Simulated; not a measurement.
Saddle point of CH9AlAsN, closed shell (CH₆AlN ([CH3][AlH][NH2]) + AsH₃ → CH₇AlAsN ([CH3][Al]([NH2])[AsH2]) + H₂; bonds formed: Al1–As6, H2–H5; bonds broken: Al1–H2, H5–As6), PBE0-D4/def2-TZVP structure:

| atom | x (Å) | y (Å) | z (Å) |
| --- | --- | --- | --- |
| Al1 | -0.2908 | 0.2918 | 0.1648 |
| H2 | -1.7071 | 0.5998 | -0.7665 |
| C3 | 1.1814 | 1.4358 | -0.3740 |
| N4 | -0.7488 | -0.1567 | 1.8164 |
| H5 | -1.2478 | -0.2889 | -1.1655 |
| As6 | -0.1656 | -1.8050 | -1.6096 |
| H7 | 1.2408 | 1.5091 | -1.4632 |
| H8 | 2.1364 | 1.0357 | -0.0206 |
| H9 | 1.0775 | 2.4482 | 0.0249 |
| H10 | -0.1039 | -0.1313 | 2.5895 |
| H11 | -1.5883 | -0.6433 | 2.0831 |
| H12 | -0.8616 | -2.6445 | -0.5473 |
| H13 | 1.0779 | -1.6508 | -0.7319 |

Energies are electronic, without zero-point energy. Barriers and step energies count from the start structure reached by relaxing down the imaginary mode; all methods use the PBE0-D4 structures, on which another method's saddle can fall below an end. Program: an electronic-structure code. Basis: def2-TZVPP, with def2-QZVPP for the basis limit. Cores are frozen in the correlated methods. Filled d shells of the heavier atoms are correlated. The def2 sets are not built for correlating such inner shells, so the correlated values are less sure here. B3LYP uses VWN-RPA correlation. Extrapolation: Hartree–Fock as exp(−7.88 √X), correlation as X^−2.97.

```tsv
method	barrier (eV)	step energy (eV)
SPW92	0.553	-0.325
PBE-D4	0.753	-0.400
BLYP-D4	0.949	-0.340
r2SCAN-D4	?	-0.400
B97M-V	?	-0.168
PBE0-D4	0.874	-0.393
B3LYP-D4	1.033	-0.334
r2SCAN0-D4	0.915	-0.396
BHLYP-D4	1.205	-0.315
CAM-B3LYP-D4	?	-0.287
wB97X-V	1.162	-0.325
wB97M-V	1.126	-0.334
B2PLYP	1.106	-0.362
PBE-QIDH	1.011	-0.410
RPA on PBE	1.172	-0.322
HF	1.691	-0.240
MP2	1.075	-0.448
CCSD	1.237	-0.336
CCSD(T)	1.142	-0.366
```

Fill in the withheld barriers. (An estimate is asked for; the value comes from the calculation.)

Computed: CAM-B3LYP-D4 1.144; r2SCAN-D4 0.814; B97M-V 1.064 eV. Each is the energy of the saddle less that of the start structure, by the same method.

For comparison, the barrier by CCSD(T) at an estimated basis limit (MP2 extrapolated from triple and quadruple zeta, plus CCSD(T) − MP2 in triple zeta) is 1.077 eV.

No T1 diagnostic of these runs exceeds 0.012.

Labels in which every atom is bracketed show which atoms are joined, not bond orders.

For scale, one of the runs: CCSD(T)/def2-TZVPP, 278 basis functions, launched by `dft run in.yaml --threads 8 --pin off --events-out ev --progress --plain --max-ram 19148MiB`. Time: 100 s of wall clock on 8 CPU threads of an AMD EPYC 7B13; the host was shared. Peak host memory: 7.7 GiB.
